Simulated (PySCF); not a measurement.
Predicted microwave data (PBE0/pcSseg-1 in PySCF (dipole) on a GFN2-xTB geometry, gas phase) for one isomer of C7H11NSi:

```
Rotational constants : A = 2759, B = 688.9, C = 626.5 MHz
Dipole components    : |μa| = 3.25 D, |μb| = 2.69 D, |μc| = 1.05 D
Inertial defect      : -110.20 u·Å²
κ                    : -0.94
```

**Question.** Which candidate fits, each taken in the one conformer that was computed?
A. `[CH:1]#[C:2][Si@:3]1([CH3:4])[CH2:5][C@@H:6]([N:7]=[CH2:8])[CH2:9]1` with C5–C6–N7–C8 -125°, C2–Si3–C5–C6 -96°, Si3–C5–C6–N7 -134°, C5–C6–C9–Si3 16°, C2–Si3–C9–C6 96°
B. `[CH:1]#[C:2][C@:3]1([N:4]2[CH2:5][CH2:6]2)[CH2:7][CH2:8][SiH2:9]1` with C2–C3–N4–C5 32°, C3–N4–C5–C6 -110°, C2–C3–C7–C8 -140°, C3–C7–C8–Si9 15°, C7–C8–Si9–C3 -12°
C. `[CH:1]1=[N:2][C@H:3]2[SiH2:4][CH2:5][CH2:6][CH2:7][C:8]2=[CH:9]1` with C1–N2–C3–Si4 -105°, N2–C3–Si4–C5 160°, C3–Si4–C5–C6 -50°, Si4–C5–C6–C7 58°
D. `[N:1]#[C:2][C@H:3]1[CH2:4][Si@H:5]([CH:6]2[CH2:7][CH2:8]2)[CH2:9]1` with C4–Si5–C6–C7 -61°
E. `[CH2:1]=[CH:2][CH2:3][Si@H:4]1[CH2:5][C@@H:6]([C:7]#[N:8])[CH2:9]1` with C1–C2–C3–Si4 109°, C2–C3–Si4–C5 -169°, C3–Si4–C5–C6 124°, Si4–C5–C6–C7 -131°, C5–C6–C9–Si4 11°, C3–Si4–C9–C6 -123°

**Answer.** E. It is C=CC[Si@H]1C[C@@H](C#N)C1, a near-prolate asymmetric top, point group C1. The candidates at the same level (rigid rotor, commonest isotopes):

```
                    SMILES  A (MHz)  B (MHz)  C (MHz)  μa (D)  μb (D)  μc (D)  Δ (u·Å²)  point group                        rotor
 N#C[C@H]1C[Si@H](C2CC2)C1     3954    695.1    682.2    5.04    0.10    0.94   -114.05           C1  near-prolate asymmetric top
  C#C[C@]1(N2CC2)CC[SiH2]1     1925     1235     1045    0.22    0.12    0.04   -188.28           C1               asymmetric top
 C=CC[Si@H]1C[C@@H](C#N)C1     2759    688.9    626.5    3.25    2.69    1.05   -110.20           C1  near-prolate asymmetric top
  C1=N[C@H]2[SiH2]CCCC2=C1     2347     1409     1002    2.49    1.65    0.41    -69.68           C1               asymmetric top
C#C[Si@]1(C)C[C@@H](N=C)C1     2528    795.4    683.5    0.31    0.83    0.01    -95.95      near Cs               asymmetric top
```

`N#C[C@H]1C[Si@H](C2CC2)C1` has A 43 % too high; `C#C[C@]1(N2CC2)CC[SiH2]1` has B 79 % too high; `C1=N[C@H]2[SiH2]CCCC2=C1` has B 105 % too high; `C#C[Si@]1(C)C[C@@H](N=C)C1` has B 15 % too high. No structure here is proved a minimum.

Run times: 5 timed runs behind this (PBE0/pcSseg-1 NMR shielding; inputs of 20 atoms) took 52 s to 2 min of wall time each (median 76 s), on one thread of various Arm Neoverse and Intel Xeon processors. The hosts were shared with other jobs, which can slow a run.
